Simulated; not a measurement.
One group Y is varied and pulled off as a radical: cubic cage (HSiO1.5)7(YSiO1.5). All species are isolated molecules in the gas phase. Each species was relaxed from one start; no search for lower structures was made at this level. Strings in code marks are SMILES.

The dipole moment from two functionals at the same geometries (PBE-D3(BJ)/def2-SVP), both: PBE-D3(BJ)/def2-SVP and PBE0-D3(BJ)/def2-SVP.

```json
[
 {"species": "group removed as a radical (cubic cage (HSiO1.5)7(SiO1.5), radical)", "PBE-D3(BJ)/def2-SVP (D)": "0.11", "PBE0-D3(BJ)/def2-SVP (D)": "0.02"},
 {"species": "Y = ethyl", "PBE-D3(BJ)/def2-SVP (D)": "1.22", "PBE0-D3(BJ)/def2-SVP (D)": "1.18"},
 {"species": "Y = isopropyl (cubic cage (HSiO1.5)7(isopropylSiO1.5))", "PBE-D3(BJ)/def2-SVP (D)": "1.15", "PBE0-D3(BJ)/def2-SVP (D)": "1.12"},
 {"species": "Y = tert-butyl (cubic cage (HSiO1.5)7(tert-butylSiO1.5))", "PBE-D3(BJ)/def2-SVP (D)": "1.05", "PBE0-D3(BJ)/def2-SVP (D)": "1.04"},
 {"species": "Y = vinyl (cubic cage (HSiO1.5)7(vinylSiO1.5))", "PBE-D3(BJ)/def2-SVP (D)": "1.12", "PBE0-D3(BJ)/def2-SVP (D)": "1.14"},
 {"species": "Y = phenyl (cubic cage (HSiO1.5)7(phenylSiO1.5))", "PBE-D3(BJ)/def2-SVP (D)": "1.39", "PBE0-D3(BJ)/def2-SVP (D)": "1.38"}
]
```

Over these rows, drawn at random from the members with no instability flagged (it was tested for open shells, ions and some series alone), PBE minus PBE0-D3(BJ): mean +0.03 D, from -0.02 D to +0.09 D.
